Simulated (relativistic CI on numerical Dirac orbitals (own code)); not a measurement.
# Calculated levels, Lv⁴¹⁺

These numbers are calculated, not measured: Dirac-Coulomb-Breit CI, KLI orbitals optimised for each configuration, a model potential for QED, unscaled Slater integrals (own radial code, finite nucleus).

Configuration list (outside the closed core [Kr] 4d10): 4f14.5s2.5p6.5d7, 4f14.5s2.5p6.5d6.5f, 4f14.5s2.5p5.5d8, 4f14.5s2.5p4.5d9, 4f14.5s2.5p6.5d6.5g, 4f14.5s2.5p6.5d6.6s, 4f14.5s.5p6.5d8, 4f14.5s2.5p6.5d5.5f.6s, 4f14.5s2.5p6.5d6.6p, 4f14.5s2.5p6.5d5.6s2, 4f14.5p6.5d9, 4f14.5s2.5p6.5d5.5g.6s, 4f14.5s.5p5.5d9, 4f13.5s2.5p6.5d8, 4f14.5p6.5d8.6s. Levels of other configurations are missing.

The lowest level is 4f14.5s2.5p6.5d7 4F_9/2, with 54 % of that term; Hund's rules for 4f14.5s2.5p6.5d7 give 4F with J = 9/2, in agreement.

| No. | Configuration | Term | J | E (cm⁻¹) | % | Lifetime (s) | jj configuration (%) |
| --- | --- | --- | --- | --- | --- | --- | --- |
| 1 | 4f14.5s2.5p6.5d7 | 4F | 9/2 | 0 | 54 |  | 5d5/2^3 (100) |
| 2 | 4f14.5s2.5p6.5d7 | 2P | 3/2 | 31278 | 49 |  | 5d5/2^3 (100) |
| 3 | 4f14.5s2.5p6.5d7 | 2D | 5/2 | 54465 | 52 | 6.89e-01 | 5d5/2^3 (99) |
| 4 | 4f14.5s2.5p6.5d7 | 4F | 7/2 | 373365 | 82 | 7.51e-07 | 5d3/2^3 5d5/2^4 (100) |
| 5 | 4f14.5s2.5p6.5d7 | 4F | 9/2 | 394008 | 40 | 1.35e-06 | 5d3/2^3 5d5/2^4 (99) |
| 6 | 4f14.5s2.5p6.5d7 | 4P | 3/2 | 398442 | 38 | 8.02e-07 | 5d3/2^3 5d5/2^4 (100) |
| 7 | 4f14.5s2.5p6.5d7 | 4P | 5/2 | 405520 | 56 | 1.36e-06 | 5d3/2^3 5d5/2^4 (99) |
| 8 | 4f14.5s2.5p6.5d7 | 2P | 1/2 | 408040 | 51 | 1.12e-06 | 5d3/2^3 5d5/2^4 (100) |
| 9 | 4f14.5s2.5p6.5d7 | 2H | 11/2 | 420389 | 100 | 1.51e-05 | 5d3/2^3 5d5/2^4 (100) |
| 10 | 4f14.5s2.5p6.5d7 | 2F | 7/2 | 436736 | 61 | 6.16e-06 | 5d3/2^3 5d5/2^4 (99) |
| 11 | 4f14.5s2.5p6.5d7 | 2F | 5/2 | 443365 | 56 | 3.08e-06 | 5d3/2^3 5d5/2^4 (99) |
| 12 | 4f14.5s2.5p6.5d7 | 2D | 3/2 | 494886 | 89 | 2.33e-06 | 5d3/2^3 5d5/2^4 (99) |
| 13 | 4f14.5s2.5p6.5d7 | 4F | 5/2 | 767121 | 69 | 4.23e-07 | 5d3/2^2 5d5/2^5 (100) |
| 14 | 4f14.5s2.5p6.5d7 | 4P | 3/2 | 777601 | 37 | 4.97e-07 | 5d3/2^2 5d5/2^5 (100) |
| 15 | 4f14.5s2.5p6.5d7 | 4P | 1/2 | 793961 | 51 | 6.53e-07 | 5d3/2^2 5d5/2^5 (100) |
| 16 | 4f14.5s2.5p6.5d7 | 2H | 9/2 | 797043 | 56 | 7.97e-07 | 5d3/2^2 5d5/2^5 (100) |
| 17 | 4f14.5s2.5p6.5d7 | 2G | 7/2 | 801358 | 48 | 7.88e-07 | 5d3/2^2 5d5/2^5 (99) |
| 18 | 4f14.5s2.5p6.5d7 | 2D | 5/2 | 868341 | 64 | 6.57e-07 | 5d3/2^2 5d5/2^5 (99) |
| 19 | 4f14.5s2.5p6.5d7 | 2D | 3/2 | 1181884 | 49 | 3.24e-07 | 5d3/2 5d5/2^6 (100) |
| 20 | 4f14.5s2.5p6.5d6.5f | 4G° | 9/2 | 1766553 | 21 | 4.14e-10 | 5d5/2^2 5f5/2 (95) |
| 21 | 4f14.5s2.5p6.5d6.5f | 4F° | 7/2 | 1780453 | 19 | 3.68e-10 | 5d5/2^2 5f5/2 (92) |
| 22 | 4f14.5s2.5p6.5d6.5f | 4H° | 11/2 | 1787864 | 21 | 2.73e-09 | 5d5/2^2 5f5/2 (94) |
| 23 | 4f14.5s2.5p6.5d6.5f | 4D° | 5/2 | 1794541 | 19 | 5.38e-10 | 5d5/2^2 5f5/2 (94) |
| 24 | 4f14.5s2.5p6.5d6.5f | 4D° | 1/2 | 1798337 | 52 | 8.36e-10 | 5d5/2^2 5f5/2 (93) |
| 25 | 4f14.5s2.5p6.5d6.5f | 4D° | 3/2 | 1800771 | 27 | 1.05e-09 | 5d5/2^2 5f5/2 (97) |
| 26 | 4f14.5s2.5p6.5d6.5f | 4P° | 3/2 | 1810777 | 17 | 3.93e-10 | 5d5/2^2 5f5/2 (90) |
| 27 | 4f14.5s2.5p6.5d6.5f | 2F° | 5/2 | 1811109 | 23 | 5.04e-10 | 5d5/2^2 5f5/2 (97) |
| 28 | 4f14.5s2.5p6.5d6.5f | 2I° | 13/2 | 1816043 | 22 | 5.70e-08 | 5d5/2^2 5f5/2 (94) |
| 29 | 4f14.5s2.5p6.5d6.5f | 2H° | 9/2 | 1830073 | 22 | 1.04e-09 | 5d5/2^2 5f5/2 (96) |
| 30 | 4f14.5s2.5p5.5d8 | 4G° | 11/2 | 1837492 | 79 | 5.41e-11 | 5p3/2^3 5d5/2^4 (90) |

Energies count from the lowest computed level; ° marks odd parity; lifetimes are radiative, by E1, M1, E2, M2 decay to levels of this space only; some are left blank where a channel outside the calculation adds to the decay or the decay crosses a small, uncertain gap. Filled j subshells are mostly left out of the jj labels.

The mean weight of the leading LS term, summed over parents, in these 30 levels is 47 %, and that of the leading jj configuration (from the same eigenvectors) 97 %, so jj coupling describes them better and the LS labels are nominal.

At this charge energies of transitions that change n are usually good to better than 1 %, and those within a shell (Δn = 0) to a few per cent.

LS names give the leading component of a level, which can be under half, so a name can repeat, a term be missing and a line seem to break the LS rules.

Timing: the run behind this took 2.5 s (wall time) on one thread (processor not recorded).
